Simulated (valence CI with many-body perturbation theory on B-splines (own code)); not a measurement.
**Ts2+: electric-dipole lines**

Level of theory: valence CI with perturbative core correlation (CI+MBPT): five valence electrons over a frozen Dirac-Fock core [Rn] 5f14 6d10, radial functions for each j: 9 s, 9 p, 8 d, 6 f, 3 g, 1 h, with the one-electron correlation potential Σ1 (screened to all orders), the two-electron term Σ2, the three-electron term Σ3, Breit, model QED; selected single and double excitations, second order for the rest, scaled by the run's own slope (own B-spline code, finite nucleus).

No measured spectrum was set against this ion. As an estimate, levels hold to about 250 cm⁻¹ or 0.2 % of their energy and the worst to 1 %, as in measured heavy ions of charge 2 to 7. Core correlation moves these levels by up to 8100 cm⁻¹, and in measured spectra 5 to 20 % of such shifts remained as error; rates that hang on mixing are uncertain with them. The list stops below the first excitations out of the core. The start configuration was taken from a lighter ion of the sequence.

Lines 1 to 17 of 17 in falling wavelength, among levels below 114190 cm⁻¹, chosen from the strongest by gf and those to the six lowest levels. Wavelengths and rates use the calculated energies, so an error of 200 cm⁻¹ moves a line at 2234 nm by 4.5 % and its rate by three times that or more. Electric multipoles are in the length gauge, E1 and E2 with the static RPA response of the core. Weak lines are less certain than strong ones. Lines between different terms over intervals too small for the method are left out, as are lines whose strength nearly cancels. The highest levels of a list are the least certain.

Levels are named by their leading jj configuration (3d3/2^4 stands for four electrons in 3d with j = 3/2), which in mixed levels can hold well under half, so a name can repeat and another be missing.

```tsv
λ vac (nm)	Upper	Lower	A (s⁻¹)	S (a.u.) with core polarisation	S without
2234	(7s^2 7p1/2^2 8p1/2) J=1/2	(7s^2 7p1/2^2 7d3/2) J=3/2	1.34e+06	1.47e+01	1.55e+01
1574	(7s^2 7p1/2 7p3/2^2) J=1/2	(7s^2 7p1/2^2 7d3/2) J=3/2	9.24e+05	3.55e+00	3.69e+00
1469	(7s^2 7p1/2^2 7d3/2) J=3/2	(7s^2 7p1/2 7p3/2^2) J=3/2	6.95e+02	4.35e-03	4.01e-03
1365	(7s^2 7p1/2^2 7d5/2) J=5/2	(7s^2 7p1/2 7p3/2^2) J=5/2	1.84e+03	1.38e-02	1.24e-02
921.9	(7s^2 7p1/2 7p3/2^2) J=3/2	(7s^2 7p1/2^2 8s) J=1/2	1.73e+04	2.67e-02	2.87e-02
815.2	(7s^2 7p1/2^2 7d5/2) J=5/2	(7s^2 7p1/2 7p3/2^2) J=3/2	2.42e+04	3.88e-02	4.36e-02
643.3	(7s^2 7p1/2^2 8p3/2) J=3/2	(7s^2 7p1/2^2 7d5/2) J=5/2	5.69e+07	2.99e+01	3.02e+01
476.1	(7s^2 7p1/2^2 8p3/2) J=3/2	(7s^2 7p1/2^2 7d3/2) J=3/2	1.23e+07	2.61e+00	2.62e+00
451.9	(7s^2 7p1/2^2 8p1/2) J=1/2	(7s^2 7p1/2^2 8s) J=1/2	9.75e+07	8.88e+00	9.48e+00
416.5	(7s^2 7p1/2 7p3/2^2) J=1/2	(7s^2 7p1/2^2 8s) J=1/2	3.14e+07	2.24e+00	2.40e+00
405.7	(6f5/2 7s^2 7p1/2^2) J=5/2	(7s^2 7p1/2^2 7d5/2) J=5/2	1.22e+07	2.41e+00	2.60e+00
380.4	(6f7/2 7s^2 7p1/2^2) J=7/2	(7s^2 7p1/2^2 7d5/2) J=5/2	2.33e+08	5.06e+01	5.45e+01
332.1	(6f5/2 7s^2 7p1/2^2) J=5/2	(7s^2 7p1/2^2 7d3/2) J=3/2	2.87e+08	3.11e+01	3.40e+01
258.7	(7s^2 7p1/2^2 8p3/2) J=3/2	(7s^2 7p1/2^2 8s) J=1/2	5.09e+08	1.74e+01	1.81e+01
162.9	(7s^2 7p1/2^2 8s) J=1/2	(7s^2 7p1/2^2 7p3/2) J=3/2	1.26e+09	5.38e+00	5.80e+00
126.5	(7s^2 7p1/2^2 7d3/2) J=3/2	(7s^2 7p1/2^2 7p3/2) J=3/2	3.31e+08	1.32e+00	1.58e+00
118.3	(7s^2 7p1/2^2 7d5/2) J=5/2	(7s^2 7p1/2^2 7p3/2) J=3/2	2.42e+09	1.19e+01	1.40e+01
```

Time and hardware: the run behind this took 3.8 min of wall time on one thread of Intel Xeon at 2.3 GHz. The host was shared, so the time is rough.
